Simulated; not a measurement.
Geometry (Å), basis def2-TZVP:
```xyz
2

K      0.00000     0.00000    -1.56987
Cl     0.00000     0.00000     1.75457
```

Output of a run of the program:

```
WARN dft: RAYON_NUM_THREADS=1 ignored (pool sized by the plan → 1); use --threads N
Functional definition: PBE0
integrals: 0.02 GiB planned
532 factors; integrals over basis functions are off by at most 6.7e-4 eV
mean field: 0.25 GiB planned
mean field evaluation 1: about -28830.4010 eV, gradient 2.3e1 eV
mean field evaluation 2: about -28831.7197 eV, gradient 1.8e1 eV
mean field evaluation 4: about -28832.7053 eV, gradient 6.6e-1 eV
mean field evaluation 8: about -28832.7133 eV, gradient 7.0e-3 eV
mean field evaluation 16: about -28832.7134 eV, gradient 2.0e-5 eV
mean field -28832.71335144 eV, -1059.5826721503 hartree, gradient 1.1e-5 eV, S^2 0.754156; 1 other end points of the search recorded, 0 dependent functions left out
reference -28832.71338502 eV, -1059.5826733845 hartree; 18, 17 occupied and 52, 53 virtual orbitals, 532 factors
Total energy: -28832.71338502 eV, -1059.5826733845 hartree
```

### Question
Write an input that produces this run.

### Answer
Several could match; the one computed here: 
Input:
```yaml
crystal:
  periodic: [false, false, false]
  atoms:
    - {symbol: K, position_ang: [-0.00000000, -0.00000000, -1.56987413]}
    - {symbol: Cl, position_ang: [0.00000000, 0.00000000, 1.75456520]}
basis:
  gaussian:
    orbitals: def2-TZVP
hamiltonian:
  xc: {name: PBE0}
total_charge: 1
magnetization: {spin_polarized: true, initial_magnetization: 1}
```
